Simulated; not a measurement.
Reaction (formal exchange of groups at the Si–B bond): `CB([SiH3])Cl` + `FC1C[SiH2]1` → `F[C@H]1C[Si@H]1[SiH3]` + `CBCl`

Program: an electronic-structure code. Geometries: PBE0-D4/def2-TZVP. ΔE: electronic, gas phase. CCSD(T)/CBS adds triple-zeta CCSD(T) − MP2 to the extrapolated MP2 energy (def2 sets, frozen cores). DFT in def2-TZVPP. B3LYP here is the variant with VWN-RPA as its local correlation; programs differ in this.

`CB([SiH3])Cl`:

```xyz
10

C    -0.343   -0.211   -1.542
B    -0.540    0.362   -0.113
Si    0.653   -0.057    1.471
Cl   -1.871    1.467    0.202
H    -0.146   -1.287   -1.513
H     0.575    0.231   -1.954
H    -1.162   -0.005   -2.233
H     1.117    1.198    2.123
H     1.846   -0.862    1.087
H    -0.129   -0.836    2.473
```

`FC1C[SiH2]1`:

```xyz
9

F    -0.764    1.126    1.527
C    -0.616    0.039    0.703
C    -0.432    0.342   -0.777
Si    1.033   -0.487    0.014
H    -1.359   -0.722    0.934
H    -0.272    1.397   -0.987
H    -1.109   -0.133   -1.479
H     1.305   -1.925   -0.195
H     2.214    0.363    0.261
```

`F[C@H]1C[Si@H]1[SiH3]`:

Z-matrix (Å, degrees):
```
C
C 1 1.511
Si 1 1.876 2 66.3
F 1 1.372 2 116.0 3 115.4
H 1 1.087 2 116.1 3 -111.9
H 2 1.085 1 117.8 3 116.2
H 2 1.087 1 114.1 3 -107.4
Si 3 2.318 1 118.4 2 101.0
H 3 1.483 1 116.0 2 -104.8
H 8 1.487 3 110.5 1 -147.5
H 8 1.486 3 110.8 1 92.1
H 8 1.485 3 107.8 1 -28.0
```

`CBCl`:

Cartesian coordinates in Å:
```
C -0.387 0.001 0.608
B 0.395 0.089 -0.726
Cl 1.514 -1.163 -1.221
H -0.206 -0.905 1.187
H -1.461 0.095 0.408
H -0.137 0.874 1.224
H 0.282 1.009 -1.480
```

```csv
level,ΔE (eV)
B3LYP-D4,-0.34
SCS-MP2/def2-QZVPP,-0.34
```

**Question.** What does CCSD(T)/CBS give? (An estimate is asked.)

**Answer.** The calculation gave: -0.34 eV. The listed levels differ from it by 0.00, 0.00 eV.

Largest T1 diagnostic among the species: 0.013.

CCSD(T)/CBS has its own doubt, a few kJ/mol and more with outer-core shells, so smaller differences from it don't rank the levels.

Wall times of runs on species here (7 to 12 atoms): PBE0-D4/def2-TZVPP single point (4 runs), 1.9 to 6.5 s each on 2 to 4 threads; B3LYP-D4/def2-TZVPP single point (4 runs), 2.4 to 10 s each on 2 to 4 threads; MP2/def2-QZVPP single point (4 runs), 9 to 53 s each on 2 to 4 threads; PBE0-D4/def2-TZVP relaxation (4 runs), 9 s to 4.2 min each on 2 to 4 threads; CCSD(T)/def2-TZVPP single point (4 runs), 13 s to 3.5 min each on 2 to 4 threads; PBE0-D4/def2-TZVP vibrational analysis (3 runs), 52 s to 7.9 min each on 2 threads. The processor was Arm Neoverse V1 (where recorded). Some hosts were shared with other jobs. The program was a development build.
